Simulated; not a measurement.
Reactions of BH10NSi3 (`BN([SiH3])[SiH2][SiH3]`).

Computed with an electronic-structure code on PBE0-D4/def2-TZVP structures; ΔE is electronic, products minus reactants. CCSD(T)/CBS adds triple-zeta CCSD(T) − MP2 to the extrapolated MP2 energy (def2 sets, frozen cores). This one scheme is used for every species. Functionals use def2-TZVPP. Elements past krypton have def2 core potentials. For Ge, I outer-core shells are correlated without core-valence functions, which leaves a few kJ/mol of doubt a bond. Scalar relativity is left out up to krypton. One conformer a species, not always the lowest.

| reaction | B2PLYP (kJ/mol) | r2SCAN-D4 (kJ/mol) | ωB97X-V (kJ/mol) | CCSD(T)/CBS(def2) (kJ/mol) |
| --- | --- | --- | --- | --- |
| `BN([SiH3])[SiH2][SiH3]` + `[SH][GeH3]` → `[SiH3][SiH2][S][GeH3]` + `BN[SiH3]` | -27 | -30 | -26 | -27 |
| `BN([SiH3])[SiH2][SiH3]` + `OBCl` → `[SiH3][SiH2]OBCl` + `BN[SiH3]` | -45 | -39 | -39 | -36 |
| `BN([SiH3])[SiH2][SiH3]` + `N[SiH2][SiH2]Cl` → `[SiH3]N[SiH2][SiH2]Cl` + `BN([SiH3])[SiH3]` | -55 | -47 | -52 | -54 |
| `BN([SiH3])[SiH2][SiH3]` + HI → `[SiH3][SiH2]I` + `BN[SiH3]` | -54 | -54 | -50 | -52 |
| `BN([SiH3])[SiH2][SiH3]` + `N[SiH](O)[SiH3]` → `N[SiH]([SiH3])O[SiH3]` + `BN[SiH2][SiH3]` | -68 | -64 | -63 | -61 |
| `BN([SiH3])[SiH2][SiH3]` + `CN[SiH2]F` → `CN([SiH3])[SiH2]F` + `BN([SiH3])[SiH3]` | -52 | -43 | -47 | -51 |
| `BN([SiH3])[SiH2][SiH3]` + `BN[SiH3]` → `BN([SiH3])[SiH3]` + `BN[SiH2][SiH3]` | 1 | 2 | 3 | 3 |
| `BN([SiH3])[SiH2][SiH3]` + `[OH][GeH2][SiH3]` → `[SiH3][O][GeH2][SiH3]` + `BN[SiH2][SiH3]` | -68 | -61 | -62 | -60 |
| `BN([SiH3])[SiH2][SiH3]` + `[OH][Ge][OH]` → `[OH][Ge][O][SiH3]` + `BN([SiH3])[SiH3]` | -115 | -101 | -104 | -107 |
| `BN([SiH3])[SiH2][SiH3]` + HCl → `BN([SiH3])[SiH2]Cl` + SiH₄ | -115 | -107 | -109 | -109 |

Largest T1 diagnostic: 0.015, for `[OH][Ge][OH]`.

Wall times of runs on species here (2 to 15 atoms): PBE0-D4/def2-TZVPP single point (23 runs), 0.2 to 10 s each on 2 to 4 threads, plus one NVIDIA H100 GPU for one of the runs; PBE0-D4/def2-TZVP vibrational analysis (18 runs), 1.5 s to 5.3 min each on 2 to 4 threads. They ran on various AMD EPYC, Arm Neoverse and Intel Xeon processors (where recorded). Some hosts and some GPUs were shared with other jobs. The program was a development build.
